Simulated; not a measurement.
The same redistribution along the group Mg, Zn, Cd.

Isolated molecules relaxed with PBE0-D4/def2-TZVP; ΔE leaves out vibrations. CCSD(T)/CBS is the MP2 limit (def2-TZVPP, def2-QZVPP) plus CCSD(T) − MP2 in def2-TZVPP, frozen cores. Elements past krypton have def2 core potentials. For Cd, Ge, Mg outer-core shells are correlated without core-valence functions, which leaves a few kJ/mol of doubt a bond. Scalar relativity is left out up to krypton. One conformer a species, not always the lowest.

| reaction | MP2/CBS(def2) (kcal/mol) | CCSD(T)/CBS(def2) (kcal/mol) |
| --- | --- | --- |
| `[NH2][Mg][O][SiH3]` + `C[O][GeH]([F])[F]` → `C[O][Mg][NH2]` + `[F][GeH]([F])[O][SiH3]` | 7.1 | 7.2 |
| `[NH2][Zn][O][SiH3]` + `C[O][GeH]([F])[F]` → `C[O][Zn][NH2]` + `[F][GeH]([F])[O][SiH3]` | 5.8 | 5.6 |
| `[NH2][Cd][O][SiH3]` + `C[O][GeH]([F])[F]` → `C[O][Cd][NH2]` + `[F][GeH]([F])[O][SiH3]` | 5.7 | 5.4 |

Largest T1 diagnostic: 0.016, for `C[O][Zn][NH2]`.

Wall times of runs on species here: CCSD(T)/def2-TZVPP single point (5 runs), 92 s to 5.6 min each. They ran on 2 to 4 threads of various Arm Neoverse and Intel Xeon processors (where recorded). Some shared hosts; development build.
